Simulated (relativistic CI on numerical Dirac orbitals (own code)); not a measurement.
**Bh53+: computed level list**

These numbers are calculated, not measured: Dirac-Coulomb-Breit CI, orbitals from a KLI potential per configuration, model QED (radiative potential, 1s self-energy scaled to tabulated hydrogen-like ionisation energies), unscaled Slater integrals (own radial code, finite nucleus).

Configurations in the expansion (outside the closed core [Ar] 3d10 4d10): 4s2 4p6 4f8, 4s2 4p6 4f7 5s, 4s2 4p5 4f9, 4s 4p6 4f9, 4p6 4f9 5s. Levels of other configurations are missing.

The lowest level is 4s2 4p6 4f8 5G_6, with 29 % of that term; Hund's rules for 4s2 4p6 4f8 give 7F with J = 6, of which the calculation keeps J, while another term leads.

```csv
No.,Configuration,Term,J,E (cm⁻¹),%,Landé g,jj configuration (%)
1,4s2 4p6 4f8,5G,6,0,29,1.204,4f7/2^2 (94)
2,4s2 4p6 4f8,3F,4,15444,27,1.210,4f7/2^2 (95)
3,4s2 4p6 4f8,3P,2,69342,24,1.246,4f7/2^2 (91)
4,4s2 4p6 4f8,3P,0,149860,46,,4f7/2^2 (76)
5,4s2 4p6 4f8,7F,5,206866,33,1.297,4f5/2^5 4f7/2^3 (93)
6,4s2 4p6 4f8,7F,6,211792,33,1.156,4f5/2^5 4f7/2^3 (90)
7,4s2 4p6 4f8,7F,3,224165,23,1.260,4f5/2^5 4f7/2^3 (94)
8,4s2 4p6 4f8,5D,4,247038,29,1.119,4f5/2^5 4f7/2^3 (93)
9,4s2 4p6 4f8,3M,10,251466,41,1.083,4f5/2^5 4f7/2^3 (98)
10,4s2 4p6 4f8,5D,1,257216,38,1.238,4f5/2^5 4f7/2^3 (90)
11,4s2 4p6 4f8,3I,7,259377,28,1.103,4f5/2^5 4f7/2^3 (98)
12,4s2 4p6 4f8,3K,8,277965,35,1.092,4f5/2^5 4f7/2^3 (97)
13,4s2 4p6 4f8,3G,5,283316,24,1.103,4f5/2^5 4f7/2^3 (97)
14,4s2 4p6 4f8,3L,9,287718,32,1.093,4f5/2^5 4f7/2^3 (97)
15,4s2 4p6 4f8,3H,6,297488,31,1.069,4f5/2^5 4f7/2^3 (97)
16,4s2 4p6 4f8,3H,5,299223,25,1.116,4f5/2^5 4f7/2^3 (98)
17,4s2 4p6 4f8,3F,3,299432,20,1.008,4f5/2^5 4f7/2^3 (95)
18,4s2 4p6 4f8,3I,7,313044,31,1.073,4f5/2^5 4f7/2^3 (97)
19,4s2 4p6 4f8,3F,2,313927,39,0.839,4f5/2^5 4f7/2^3 (92)
20,4s2 4p6 4f8,3P,2,337624,26,1.453,4f5/2^5 4f7/2^3 (88)
21,4s2 4p6 4f8,5D,3,344644,26,1.303,4f5/2^5 4f7/2^3 (93)
22,4s2 4p6 4f8,3F,4,346424,23,1.138,4f5/2^5 4f7/2^3 (89)
23,4s2 4p6 4f8,3H,6,349785,26,1.116,4f5/2^5 4f7/2^3 (92)
24,4s2 4p6 4f8,3H,4,353370,28,0.994,4f5/2^5 4f7/2^3 (93)
25,4s2 4p6 4f8,3K,8,355296,35,1.083,4f5/2^5 4f7/2^3 (94)
26,4s2 4p6 4f8,3F,2,361275,29,1.063,4f5/2^5 4f7/2^3 (87)
27,4s2 4p6 4f8,3H,5,375549,23,1.036,4f5/2^5 4f7/2^3 (90)
28,4s2 4p6 4f8,3P,0,378076,46,,4f5/2^5 4f7/2^3 (64)
29,4s2 4p6 4f8,3I,7,392052,33,1.091,4f5/2^5 4f7/2^3 (96)
30,4s2 4p6 4f8,3D,1,392159,29,0.879,4f5/2^5 4f7/2^3 (90)
31,4s2 4p6 4f8,3F,3,413077,34,1.042,4f5/2^5 4f7/2^3 (92)
32,4s2 4p6 4f8,3I,6,433371,26,1.032,4f5/2^5 4f7/2^3 (78)
33,4s2 4p6 4f8,3D,1,434037,57,0.821,4f5/2^5 4f7/2^3 (91)
34,4s2 4p6 4f8,7F,4,435486,40,1.325,4f5/2^4 4f7/2^4 (84)
35,4s2 4p6 4f8,3G,4,451084,27,1.048,4f5/2^5 4f7/2^3 (78)
36,4s2 4p6 4f8,7F,6,455379,29,1.118,4f5/2^4 4f7/2^4 (88)
37,4s2 4p6 4f8,7F,2,455678,41,1.301,4f5/2^4 4f7/2^4 (84)
38,4s2 4p6 4f8,7F,5,462614,39,1.221,4f5/2^4 4f7/2^4 (84)
39,4s2 4p6 4f8,3F,2,471688,29,1.034,4f5/2^5 4f7/2^3 (76)
40,4s2 4p6 4f8,7F,0,472195,44,,4f5/2^4 4f7/2^4 (88)
41,4s2 4p6 4f8,3G,4,473716,33,1.021,4f5/2^5 4f7/2^3 (81)
42,4s2 4p6 4f8,3G,3,480560,29,0.988,4f5/2^5 4f7/2^3 (81)
43,4s2 4p6 4f8,5H,7,483118,42,1.101,4f5/2^4 4f7/2^4 (98)
44,4s2 4p6 4f8,5L,10,486009,43,1.052,4f5/2^4 4f7/2^4 (97)
45,4s2 4p6 4f8,3H,5,489405,28,1.032,4f5/2^5 4f7/2^3 (81)
46,4s2 4p6 4f8,5L,9,490962,53,1.080,4f5/2^4 4f7/2^4 (95)
47,4s2 4p6 4f8,5L,8,495820,42,1.095,4f5/2^4 4f7/2^4 (97)
48,4s2 4p6 4f8,3F,3,499772,19,1.113,4f5/2^4 4f7/2^4 (86)
49,4s2 4p6 4f8,5I,4,507588,26,1.007,4f5/2^4 4f7/2^4 (93)
50,4s2 4p6 4f8,5H,6,509560,40,1.113,4f5/2^4 4f7/2^4 (96)
51,4s2 4p6 4f8,3O,12,512390,64,1.044,4f5/2^4 4f7/2^4 (100)
52,4s2 4p6 4f8,3N,11,515030,55,1.044,4f5/2^4 4f7/2^4 (100)
53,4s2 4p6 4f8,5F,5,521395,19,1.045,4f5/2^4 4f7/2^4 (96)
54,4s2 4p6 4f8,5I,8,526119,28,1.059,4f5/2^4 4f7/2^4 (97)
55,4s2 4p6 4f8,5K,9,527080,43,1.065,4f5/2^4 4f7/2^4 (99)
56,4s2 4p6 4f8,3F,4,530300,21,1.133,4f5/2^4 4f7/2^4 (90)
57,4s2 4p6 4f8,5G,6,534474,22,1.058,4f5/2^4 4f7/2^4 (97)
58,4s2 4p6 4f8,5I,7,534823,38,1.084,4f5/2^4 4f7/2^4 (96)
59,4s2 4p6 4f8,5H,3,538901,30,0.838,4f5/2^4 4f7/2^4 (94)
60,4s2 4p6 4f8,5G,2,539869,37,0.907,4f5/2^4 4f7/2^4 (93)
61,4s2 4p6 4f8,3M,10,544121,71,1.065,4f5/2^4 4f7/2^4 (100)
62,4s2 4p6 4f8,5I,5,547153,24,1.020,4f5/2^4 4f7/2^4 (95)
63,4s2 4p6 4f8,5D,1,548215,32,1.574,4f5/2^4 4f7/2^4 (90)
64,4s2 4p6 4f8,5G,4,556157,24,1.078,4f5/2^4 4f7/2^4 (97)
65,4s2 4p6 4f8,5F,1,558952,27,1.039,4f5/2^4 4f7/2^4 (85)
66,4s2 4p6 4f8,5H,7,559973,34,1.117,4f5/2^4 4f7/2^4 (98)
67,4s2 4p6 4f8,3K,8,560943,45,1.040,4f5/2^4 4f7/2^4 (99)
68,4s2 4p6 4f8,5P,3,561182,24,1.210,4f5/2^4 4f7/2^4 (90)
69,4s2 4p6 4f8,3I,6,566849,22,1.052,4f5/2^4 4f7/2^4 (94)
70,4s2 4p6 4f8,5F,2,569997,25,1.263,4f5/2^4 4f7/2^4 (93)
```

Energies count from the lowest computed level. Filled j subshells are mostly left out of the jj labels.

The mean weight of the leading LS term, summed over parents, in these 70 levels is 33 %, and that of the leading jj configuration (from the same eigenvectors) 92 %, so jj coupling describes them better and the LS labels are nominal.

At this charge energies of transitions that change n are usually good to better than 1 %, and those within a shell (Δn = 0) to a few per cent.

LS names give the leading component of a level, which can be under half, so a name can repeat, a term be missing and a line seem to break the LS rules.

Run time: the run behind this took 2.6 s of wall time on one thread (processor not recorded).
